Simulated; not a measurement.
Coulomb parameter of the 5f shell of the fermium ion Fm3+ in the model configuration [Rn] 5f9.5 7p1.5, as a second difference U = [E(n + 0.5) + E(n - 0.5) - 2 E(n)] / (0.5)^2 with all orbitals relaxed. "Bare": the charge of the atom changes with n. "Screened": the 7p shell takes up the change at fixed total charge, which measures U(5f,5f) + U(7p,7p) - 2 U(5f,7p). Calculated with a radial shooting solver on a logarithmic mesh with Libxc functionals: Dirac Kohn-Sham, BLYP, spin-unpolarised, spherical densities, finite nucleus; open shells are shared between the two j in proportion to 2j + 1; Fermi nuclear charge, rms radius 5.89 fm (estimated from 0.836 A^(1/3) + 0.57 fm).

case	configuration	E - E(n) (eV)
start	[Rn] 5f9.5 7p1.5	0.000
bare +0.5	[Rn] 5f10 7p1.5	-21.360
bare -0.5	[Rn] 5f9 7p1.5	25.518
screened +0.5	[Rn] 5f10 7p1	-12.144
screened -0.5	[Rn] 5f9 7p2	13.826

U(bare) = 16.632 eV, U(screened by 7p) = 6.725 eV.

Run times: 5 timed runs behind this took 0.22 s of wall time each, on one thread (processor not recorded).
